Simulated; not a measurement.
Consider the isomerisation: `C[SiH]1[CH2][SnH2]1` → `C=C[SiH2][SnH3]`.

Gas-phase electronic energies from the program, PBE0-D4/def2-TZVP geometries. CBS: MP2 limit from def2 TZ/QZ plus the TZ coupled-cluster correction, frozen cores. DFT in def2-TZVPP. B3LYP here is the variant with VWN-RPA as its local correlation; programs differ in this. def2 core potentials past Kr. For Sn outer-core shells are correlated without core-valence functions, which leaves a few kJ/mol of doubt a bond. One conformer a species, not always the lowest.

```tsv
level	ΔE (eV)
r2SCAN-D4	0.25
PBE0	0.25
B3LYP	0.01
HF/def2-TZVPP	-0.34
CCSD(T)/def2-TZVPP	0.11
HF/def2-QZVPP	-0.33
MP2/def2-QZVPP	0.34
CCSD/CBS(def2)	0.13
```

Q: What does CCSD(T)/CBS give? (Best estimate.)

A: the program gave: +0.19 eV. The listed levels differ from it by 0.06, 0.06, -0.18, -0.53, -0.08, -0.52, 0.15, -0.06 eV.

Largest T1 diagnostic among the species: 0.013.

In def2-TZVPP, CCSD(T) changes the Hartree–Fock value by +0.44 eV (the triples alone add +0.05 eV) and MP2 changes it by +0.63 eV.

CCSD(T)/CBS has its own doubt, a few kJ/mol and more with outer-core shells, so smaller differences from it don't rank the levels.

Wall times of runs on species here (12 atoms): PBE0-D4/def2-TZVPP single point (2 runs), 2.3 to 3.9 s each; CCSD(T)/def2-TZVPP single point (2 runs), 64 s to 4.5 min each. They ran on 4 threads of Arm Neoverse V1 or Intel Xeon 6975P-C. The hosts were shared, so the times are rough. The program was a development build.
